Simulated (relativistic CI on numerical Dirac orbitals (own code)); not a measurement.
**Calculated levels, Rf47+**

Computed by Dirac-Coulomb-Breit CI, KLI orbitals optimised for each configuration, model QED (radiative potential, 1s self-energy scaled to tabulated hydrogen-like ionisation energies), unscaled Slater integrals (own radial code, finite nucleus).

CI space (outside the closed core [Ar] 3d10): 4s2 4p6 4d10 4f11, 4s2 4p6 4d9 4f12, 4s2 4p6 4d10 4f10 5s, 4s2 4p6 4d8 4f13, 4s2 4p6 4d10 4f9 5s2, 4s2 4p5 4d10 4f12, 4s2 4p6 4d10 4f10 5p, 4s2 4p6 4d10 4f10 5d, 4s2 4p4 4d10 4f13, 4s 4p6 4d10 4f12, 4s2 4p5 4d9 4f13, 4p6 4d10 4f13, 4s 4p6 4d9 4f13, 4s 4p5 4d10 4f13, 4s 4p6 4d10 4f11 5s, 4p6 4d10 4f12 5s. Levels of other configurations are missing.

```csv
No.,Configuration,Term,J,E (eV),%,Landé g,Lifetime (s)
41,4s2 4p6 4d10 4f11,2F°,5/2,94.145,60,0.875,1.77e-06
42,4s2 4p6 4d10 4f10 5s,6I,17/2,376.126,54,1.221,1.77e-06
43,4s2 4p6 4d10 4f10 5s,4I,15/2,379.103,39,1.117,4.87e-07
44,4s2 4p6 4d10 4f10 5s,4G,11/2,384.346,48,1.248,4.63e-07
45,4s2 4p6 4d10 4f10 5s,2D,5/2,386.078,27,1.356,1.52e-07
46,4s2 4p6 4d10 4f10 5s,2G,9/2,386.233,32,1.082,1.60e-07
47,4s2 4p6 4d10 4f10 5s,2D,3/2,386.972,36,0.989,2.54e-07
48,4s2 4p6 4d10 4f10 5s,4H,13/2,389.207,47,1.232,4.80e-07
49,4s2 4p6 4d10 4f10 5s,2H,11/2,391.395,32,1.092,1.83e-07
50,4s2 4p6 4d10 4f10 5s,4F,9/2,391.491,53,1.284,1.60e-07
51,4s2 4p6 4d10 4f10 5s,4F,9/2,392.647,37,1.232,4.95e-07
52,4s2 4p6 4d10 4f10 5s,2F,7/2,393.148,31,1.068,2.05e-07
53,4s2 4p6 4d10 4f10 5s,2F,7/2,393.865,27,1.029,2.08e-07
54,4s2 4p6 4d10 4f10 5s,2D,5/2,398.748,29,1.361,1.28e-07
55,4s2 4p6 4d10 4f10 5s,2D,3/2,399.597,35,0.957,6.98e-08
56,4s2 4p6 4d10 4f10 5s,6I,15/2,400.402,66,1.186,1.43e-06
57,4s2 4p6 4d10 4f10 5s,4I,13/2,402.243,40,1.078,9.49e-07
58,4s2 4p6 4d10 4f10 5s,6I,17/2,404.479,36,1.146,6.44e-07
59,4s2 4p6 4d10 4f10 5s,4I,15/2,406.349,36,1.041,4.41e-07
60,4s2 4p6 4d10 4f10 5s,6F,11/2,407.545,43,1.237,5.17e-07
61,4s2 4p6 4d10 4f10 5s,6G,13/2,408.308,40,1.246,7.99e-07
62,4s2 4p6 4d10 4f10 5s,6F,9/2,408.568,28,1.158,5.20e-07
63,4s2 4p6 4d10 4f10 5s,6F,7/2,408.651,29,1.103,3.17e-07
64,4s2 4p6 4d10 4f10 5s,4L,19/2,409.102,79,1.131,2.67e-06
65,4s2 4p6 4d10 4f10 5s,4F,9/2,409.216,29,1.053,3.61e-07
66,4s2 4p6 4d10 4f10 5s,4D,1/2,409.682,51,0.247,1.17e-07
67,4s2 4p6 4d10 4f10 5s,6S,5/2,409.719,31,1.438,2.84e-07
68,4s2 4p6 4d10 4f10 5s,4P,1/2,410.205,34,1.996,5.97e-08
69,4s2 4p6 4d10 4f10 5s,4F,7/2,410.246,35,1.173,2.14e-07
70,4s2 4p6 4d10 4f10 5s,6G,11/2,410.699,31,1.157,2.74e-07
71,4s2 4p6 4d10 4f10 5s,2D,3/2,410.967,27,1.064,1.86e-07
72,4s2 4p6 4d10 4f10 5s,2L,17/2,410.992,55,1.035,3.14e-07
73,4s2 4p6 4d10 4f10 5s,4F,5/2,411.504,29,1.129,2.30e-07
74,4s2 4p6 4d10 4f10 5s,4S,3/2,411.730,34,1.194,2.75e-07
75,4s2 4p6 4d10 4f10 5s,4G,11/2,411.870,33,1.253,9.26e-07
76,4s2 4p6 4d10 4f10 5s,4I,15/2,412.456,51,1.119,5.01e-07
77,4s2 4p6 4d10 4f10 5s,4M,21/2,412.631,84,1.119,
78,4s2 4p6 4d10 4f10 5s,2I,13/2,413.346,28,1.001,4.22e-07
79,4s2 4p6 4d10 4f10 5s,4F,9/2,413.843,27,1.216,2.83e-07
80,4s2 4p6 4d10 4f10 5s,2M,19/2,414.494,57,1.031,4.19e-07
81,4s2 4p6 4d10 4f10 5s,4G,9/2,414.634,22,1.181,2.77e-07
82,4s2 4p6 4d10 4f10 5s,4F,7/2,414.663,31,1.161,1.86e-07
83,4s2 4p6 4d10 4f10 5s,4F,5/2,414.850,27,0.917,1.49e-07
84,4s2 4p6 4d10 4f10 5s,2G,7/2,415.273,19,1.079,2.42e-07
85,4s2 4p6 4d10 4f10 5s,4H,11/2,416.279,22,1.007,1.83e-07
86,4s2 4p6 4d10 4f10 5s,2I,13/2,416.362,40,1.093,1.30e-07
87,4s2 4p6 4d10 4f10 5s,4H,9/2,417.360,21,0.961,1.36e-07
88,4s2 4p6 4d10 4f10 5s,2H,11/2,417.473,30,1.042,9.88e-08
89,4s2 4p6 4d10 4f10 5s,6D,7/2,417.785,30,1.299,1.87e-07
90,4s2 4p6 4d10 4f10 5s,4H,13/2,418.394,28,1.130,3.89e-07
91,4s2 4p6 4d10 4f10 5s,2G,9/2,419.006,35,1.086,9.28e-08
92,4s2 4p6 4d10 4f10 5s,4H,7/2,419.069,33,0.929,1.62e-07
93,4s2 4p6 4d10 4f10 5s,2D,5/2,419.124,28,1.228,1.34e-07
94,4s2 4p6 4d10 4f10 5s,2I,11/2,419.404,27,0.991,1.33e-07
95,4s2 4p6 4d10 4f10 5s,2D,3/2,419.489,34,0.915,1.26e-07
96,4s2 4p6 4d10 4f10 5s,2L,17/2,419.511,45,1.095,3.15e-07
97,4s2 4p6 4d10 4f10 5s,4D,5/2,419.822,35,1.165,3.09e-07
98,4s2 4p6 4d10 4f10 5s,2L,15/2,420.270,44,0.988,3.52e-07
99,4s2 4p6 4d10 4f10 5s,2K,15/2,422.013,50,1.097,5.41e-08
100,4s2 4p6 4d10 4f10 5s,2K,13/2,422.766,50,0.979,1.81e-07
101,4s2 4p6 4d10 4f10 5s,6D,3/2,423.006,28,1.266,1.33e-07
102,4s2 4p6 4d10 4f10 5s,4F,5/2,423.733,41,1.015,1.17e-07
103,4s2 4p6 4d10 4f10 5s,4G,7/2,424.179,28,0.948,2.35e-07
104,4s2 4p6 4d10 4f10 5s,4F,3/2,424.205,31,0.937,1.66e-07
105,4s2 4p6 4d10 4f10 5s,2G,9/2,424.287,38,1.104,9.74e-08
106,4s2 4p6 4d10 4f10 5s,4D,1/2,424.543,38,1.045,9.49e-08
107,4s2 4p6 4d10 4f10 5s,2F,5/2,425.060,50,0.873,5.85e-08
108,4s2 4p6 4d10 4f10 5s,2G,7/2,425.146,40,1.023,9.15e-08
109,4s2 4p6 4d10 4f10 5s,4H,11/2,425.851,32,1.124,6.68e-08
110,4s2 4p6 4d10 4f10 5s,2H,9/2,426.430,30,0.956,5.80e-08
```

Energies count from the lowest computed level; ° marks odd parity; lifetimes are radiative, by E1, M1, E2, M2 decay to levels of this space only.

The mean weight of the leading LS term, summed over parents, in these 70 levels is 38 %, and that of the leading jj configuration (from the same eigenvectors) 94 %, so jj coupling describes them better and the LS labels are nominal.

At this charge energies of transitions that change n are usually good to better than 1 %, and those within a shell (Δn = 0) to a few per cent.

LS names give the leading component of a level, which can be under half, so a name can repeat, a term be missing and a line seem to break the LS rules.

Timing: the run behind this took 2.9 s on one thread (processor not recorded).
